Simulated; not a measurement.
Results of a calculation; reference values are marked as such.
The bismuth ion Bi27+, configuration [Kr] 4d10 4f9 5d1 (not the ground configuration). Level of theory: Dirac Kohn-Sham, BP86, spin-unpolarised, spherical densities, finite nucleus; open shells fill j = l - 1/2 first; Fermi nuclear charge, rms radius 5.5211 fm (a radial shooting solver on a logarithmic mesh with Libxc functionals).

Normalised radial functions P(r) = r R(r) (large component), r in bohr:

| r | 4p3/2 |
|---|---|
| 0.00117 | 0.0058 |
| 0.001523 | 0.0095 |
| 0.001983 | 0.0154 |
| 0.002582 | 0.0248 |
| 0.003362 | 0.0397 |
| 0.004378 | 0.0629 |
| 0.005701 | 0.0982 |
| 0.007423 | 0.1509 |
| 0.009666 | 0.2263 |
| 0.01259 | 0.3292 |
| 0.01639 | 0.4591 |
| 0.02134 | 0.6041 |
| 0.02779 | 0.7319 |
| 0.03618 | 0.7812 |
| 0.04712 | 0.6673 |
| 0.06135 | 0.3166 |
| 0.07989 | -0.2562 |
| 0.104 | -0.8577 |
| 0.1355 | -1.1124 |
| 0.1764 | -0.6729 |
| 0.2297 | 0.4021 |
| 0.2991 | 1.4911 |
| 0.3894 | 1.8630 |
| 0.5071 | 1.4018 |
| 0.6603 | 0.6639 |
| 0.8597 | 0.1865 |
| 1.119 | 0.0276 |
| 1.458 | 0.0018 |
| 1.898 | 0.0000 |
| 2.472 | 0.0000 |

4p3/2: eigenvalue -1427.8 eV, 2 radial nodes at r = 0.0716, 0.210 bohr, <r> = 0.398 bohr, 90 % of the charge inside 0.573 bohr.

The calculation behind this took 0.18 s of wall time on one thread (processor not recorded).
